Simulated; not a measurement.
Reactions of ClFH6Si3, SMILES `F[Si]([SiH3])([SiH3])Cl`.

Gas-phase electronic energies from the program, PBE0-D4/def2-TZVP geometries. CCSD(T)/CBS adds triple-zeta CCSD(T) − MP2 to the extrapolated MP2 energy (def2 sets, frozen cores). This one scheme is used for every species, atoms too. DFT in def2-TZVPP. No spin–orbit coupling; open shells (•) take unrestricted orbitals. Spin–orbit coupling would lower the free atoms: a little for Cl, F, Si. For Ga outer-core shells are correlated without core-valence functions, so the limit isn't a true one: a few kJ/mol of doubt a bond, and 10 to 20 or more in all where bonds break to atoms. Scalar relativity is left out up to krypton. Each species was taken in one conformer, which may not be the lowest.

```csv
reaction,r2SCAN-D4 (kJ/mol)
`F[Si]([SiH3])([SiH3])Cl` → Cl• + F• + 6 H• + 3 Si•,3432
`F[Si]([SiH3])([SiH3])Cl` → `F[Si]Cl` + `[SiH3][SiH3]`,150
`F[Si]([SiH3])([SiH3])Cl` + H–F → `F[Si](F)([SiH3])Cl` + SiH₄,-156
`F[Si]([SiH3])([SiH3])Cl` → `F[SiH](Cl)[SiH2][SiH3]`,-10
`F[Si]([SiH3])([SiH3])Cl` + H₂ → `F[SiH]([SiH3])Cl` + SiH₄,-15
`F[Si]([SiH3])([SiH3])Cl` + `NB(N)O` → `NB(N)O[SiH3]` + `F[SiH]([SiH3])Cl`,-90
`F[Si]([SiH3])([SiH3])Cl` → `F[Si]([SiH3])Cl`• + `[SiH3]`•,296
`F[Si]([SiH3])([SiH3])Cl` → `F[SiH]([SiH3])[SiH2]Cl`,18
`F[Si]([SiH3])([SiH3])Cl` + `BO` → `OB[Si](F)([SiH3])Cl` + SiH₄,19
`F[Si]([SiH3])([SiH3])Cl` + `O=C=[N][GaH][Cl]` → `F[SiH]([SiH3])[SiH3]` + `O=C=[N][Ga]([Cl])[Cl]`,6
```

Q: Give the CCSD(T)/CBS values in the same order. (Best estimate.)

A: Computed: 3436, 135, -153, -10, -22, -97, 325, 15, 18, 4 kJ/mol.

Largest T1 diagnostic: 0.015, for `O=C=[N][GaH][Cl]`.

Wall times of runs on species here (2 to 12 atoms): PBE0-D4/def2-TZVPP single point (19 runs), 0.05 to 5 s each; r2SCAN-D4/def2-TZVPP single point (19 runs), 0.2 to 7.5 s each; PBE0-D4/def2-TZVP relaxation (19 runs), 0.15 to 77 s each; PBE0-D4/def2-TZVP vibrational analysis (16 runs), 0.15 s to 2.5 min each; CCSD(T)/def2-TZVPP single point (19 runs), 0.1 s to 5.8 min each. They ran on 2 to 4 threads of various AMD EPYC and Arm Neoverse processors (where recorded). Some hosts were shared, and the program was a development build.
